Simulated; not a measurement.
The thorium ion Th+, configuration [Rn] 5f2 7s1 (not the ground configuration). All-electron calculation, Dirac Kohn-Sham, LDA (Slater exchange, Perdew-Wang correlation), spin-unpolarised, spherical densities, point nucleus; open shells are shared between the two j in proportion to 2j + 1. Program: a radial shooting solver on a logarithmic mesh with Libxc functionals.

Unscreened Slater integrals over Kohn-Sham orbitals (eV). Large and small components are both included.

integral           value
F0(5f7/2,5f7/2)   12.957
F2(5f7/2,5f7/2)   5.9608
F4(5f7/2,5f7/2)   3.7487
F6(5f7/2,5f7/2)   2.7038
F0(5f7/2,5f5/2)   13.266
F2(5f7/2,5f5/2)   6.1278
F4(5f7/2,5f5/2)   3.8602
G2(5f7/2,5f5/2)   6.1221
G4(5f7/2,5f5/2)   3.8576
G6(5f7/2,5f5/2)   2.7846
F0(5f7/2,7s1/2)   7.4111
G3(5f7/2,7s1/2)  0.96536
F0(5f7/2,6p3/2)   12.335
F2(5f7/2,6p3/2)   5.7739
G2(5f7/2,6p3/2)   4.5539
G4(5f7/2,6p3/2)   3.1962
F0(5f5/2,5f5/2)   13.592
F2(5f5/2,5f5/2)   6.3114
F4(5f5/2,5f5/2)   3.9839
F0(5f5/2,7s1/2)   7.4713
G3(5f5/2,7s1/2)  0.88619
F0(5f5/2,6p3/2)   12.581
F2(5f5/2,6p3/2)   5.8555
G2(5f5/2,6p3/2)   4.5412
G4(5f5/2,6p3/2)   3.2031
F0(7s1/2,7s1/2)   6.1375
F0(7s1/2,6p3/2)   7.4322
G1(7s1/2,6p3/2)  0.92082
F0(6p3/2,6p3/2)   12.153
F2(6p3/2,6p3/2)   6.6196

The run behind this took 0.24 s on one thread (processor not recorded).
